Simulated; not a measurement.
Reactions of `[O]=[V]([OH])([OH])[OH]`.

Isolated molecules relaxed with PBE0-D4/def2-TZVP; ΔE leaves out vibrations. CCSD(T)/CBS adds triple-zeta CCSD(T) − MP2 to the extrapolated MP2 energy (def2 sets, frozen cores). This one scheme is used for every species. For V outer-core shells are correlated without core-valence functions, which leaves a few kJ/mol of doubt a bond. Scalar relativity is left out up to krypton. Each species was taken in one conformer, which may not be the lowest.

Q: Order these by ΔE at CCSD(T)/CBS, lowest first. (Best estimate.)
A. `[O]=[V]([OH])([OH])[OH]` + HCl → `[O]=[V]([OH])([OH])[Cl]` + H₂O
B. `[O]=[V]([OH])([OH])[OH]` + CH₃OH → `C[O][V](=[O])([OH])[OH]` + H₂O
C. `[O]=[V]([OH])([OH])[OH]` + NH₃ → `[NH2][V](=[O])([OH])[OH]` + H₂O
D. `[O]=[V]([OH])([OH])[OH]` + CH₄ → `[CH3][V](=[O])([OH])[OH]` + H₂O

A: A (-0.30 eV), B (-0.12 eV), C (+0.61 eV), D (+1.44 eV).

Largest T1 diagnostic: 0.033, for `[NH2][V](=[O])([OH])[OH]`, so its coupled-cluster energy is less sure.

Wall-clock times of runs on species here: PBE0-D4/def2-TZVP vibrational analysis (10 runs), 0.8 s to 2.9 min each. They ran on 2 to 4 threads of various AMD EPYC, Arm Neoverse and Intel Xeon processors (where recorded), plus one NVIDIA H100 GPU for one of the runs. Some shared hosts and GPUs; development build.
